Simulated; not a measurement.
Input for Al(F)(Cl)2(OH2) (AlCl2FH2O), SMILES O.[Cl][Al]([F])[Cl] (of its parts, which are bonded in the computed structure), neutral, multiplicity 1, CAM-B3LYP/def2-SVPD. Geometry: ωB97X-D3(BJ)/def2-SVP.

Input:
```yaml
crystal:
  periodic: [false, false, false]
  atoms:
    - {symbol: Al, position_ang: [0.26439053, -0.09147669, -0.05690594]}
    - {symbol: F, position_ang: [1.74670661, -0.87300814, -0.05751648]}
    - {symbol: Cl, position_ang: [-0.25052943, 0.97545175, 1.69194701]}
    - {symbol: Cl, position_ang: [-0.45366489, 0.60980931, -1.89246268]}
    - {symbol: O, position_ang: [-0.73537498, -1.72360526, 0.37516230]}
    - {symbol: H, position_ang: [-1.17963609, -1.63842797, 1.23463193]}
    - {symbol: H, position_ang: [-0.12349721, -2.47589804, 0.43026131]}
basis:
  gaussian:
    orbitals: def2-SVPD
hamiltonian:
  xc: {name: CAM-B3LYP}
```

Log of the run:

```
WARN dft: RAYON_NUM_THREADS=1 ignored (pool sized by the plan → 1); use --threads N
Functional definition: CAM-B3LYP
integrals: 0.11 GiB planned
1288 factors; their error is unknown
integrals: 0.13 GiB planned
479 factors; integrals over basis functions are off by at most 2.9e-5 eV
mean field: 0.92 GiB planned
mean field evaluation 1: about -36427.6858 eV, gradient 5.4e1 eV
mean field evaluation 2: about -36425.6857 eV, gradient 6.7e1 eV
mean field evaluation 4: about -36432.5462 eV, gradient 1.8e0 eV
mean field evaluation 8: about -36432.7173 eV, gradient 3.1e-2 eV
mean field -36432.71731085 eV, -1338.8776661910 hartree, gradient 7.5e-5 eV, S^2 0.000000; 0 other end points of the search recorded, 0 dependent functions left out
reference -36432.71744312 eV, -1338.8776710518 hartree; 33, 33 occupied and 107, 107 virtual orbitals, 1288 factors
Total energy: -36432.71744312 eV, -1338.8776710518 hartree
```

The run converged.
